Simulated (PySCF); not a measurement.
An unknown is described by computed data only.

Formula: C5H9BCl2S.

| Item | Value |
| --- | --- |
| 13C NMR | chemical shifts (computed TMS as zero) by class: 46.4 (1 C), 38.5 (1 C), 33.3 (1 C), 31.0 (1 C), 29.6 (1 C) ppm [GIAO KT2/pcSseg-1] |
| Triplet | lowest triplet excitation (Tamm–Dancoff): 3.50 eV [TDA PBE0/def2-SVPD] |
| Valence photoelectron | vertical ionisation energy: 8.49 eV [ΔSCF PBE0/def2-SVPD] |
| NMR, other nuclei | isotropic shieldings of nuclei other than C and H, by class: 44 (1 B), 460 (1 S), 653 (2 Cl) ppm [GIAO KT2/pcSseg-1] |
| 1H NMR | chemical shifts (computed TMS as zero) by class: 2.89 (1 H), 2.86 (1 H), 2.55 (1 H), 1.83 (1 H), 1.80 (1 H), 1.80 (1 H), 1.78 (1 H), 1.57 (1 H), 1.21 (1 H) ppm [GIAO KT2/pcSseg-1] |
| Polarisability | 117.7 au [PBE0/def2-SVPD] |
| UV, strongest line | among the 10 lowest singlet transitions: S9 at 6.68 eV (186 nm, f = 0.034) [TDDFT PBE0/def2-SVPD] |
| UV, first state | lowest singlet excitation: 3.72 eV (334 nm, f = 0.000) [TDDFT PBE0/def2-SVPD] |
| Dipole | 3.04 D [PBE0/def2-SVPD] |
| Rotational structure | rotational constants A, B, C: 1.600, 0.618, 0.522 GHz [PBE0-D3(BJ)/def2-SVP] |

The electronic properties come from PySCF, for the isolated species, density fitting. Levels stand in brackets. Geometry: PBE0-D3(BJ)/def2-SVP, one conformer, isolated molecule. NMR values are class means; diastereotopic atoms form classes of their own.

Problem. Propose a structure and show how it fits.

Solution. Numbering: `[Cl:1][B:2]([Cl:3])[C@@H:4]1[CH2:5][CH2:6][CH2:7][CH2:8][S:9]1`. 5 carbons fall into 5 classes; from least to most shielded: ring sp3 carbon bound to sulfur [C4] (46.4 ppm), ring sp3 carbon bound to sulfur [C8] (38.5 ppm), ring CH2 carbon [C5] (33.3 ppm), ring CH2 carbon [C7] (31.0 ppm), ring CH2 carbon [C6] (29.6 ppm). Hydrogen classes from least to most shielded: 1 H on an sp3 carbon bound to sulfur, C8 (2.89 ppm), 1 H on an sp3 carbon bound to sulfur, C4 (2.86 ppm), 1 H on an sp3 carbon bound to sulfur, C8 (2.55 ppm), 1 H on a ring CH2 carbon, C7 (1.83 ppm), 1 H on a ring CH2 carbon, C5 (1.80 ppm), 1 H on a ring CH2 carbon, C6 (1.80 ppm), 1 H on a ring CH2 carbon, C5 (1.78 ppm), 1 H on a ring CH2 carbon, C7 (1.57 ppm), 1 H on a ring CH2 carbon, C6 (1.21 ppm). The other shieldings belong to: 44 ppm, three-coordinate boron [B2]; 460 ppm, sulfide sulfur [S9]; 653 ppm, chlorine bonded to B [Cl1/Cl3]. S1 is mainly HOMO→LUMO (weight 1.00); the largest Löwdin shares of the orbital it empties are 0.68 on the sulfide sulfur, 0.09 on an sp3 carbon bound to sulfur and 0.08 on an sp3 carbon bound to sulfur, of the orbital it fills 0.42 on the three-coordinate boron, 0.17 on each of 2 atoms of one kind (chlorine bonded to B) and 0.10 on an sp3 carbon bound to sulfur. The optimised geometry has point group C1 and is an asymmetric top. Structure: `ClB(Cl)[C@@H]1CCCCS1`. The assignments are read from this structure; whether some other isomer fits the data as well wasn't checked. The mirror image fits equally.

Wall times with 18 atoms in the input: KT2/pcSseg-1 NMR shielding, 57 s; PBE0-D3(BJ)/def2-SVP geometry optimisation, 2 min; TDDFT PBE0/def2-SVPD, 3.3 min. They ran on one thread of Arm Neoverse V1. This isn't a like-for-like benchmark. The hosts were shared with other jobs, which can slow a run.
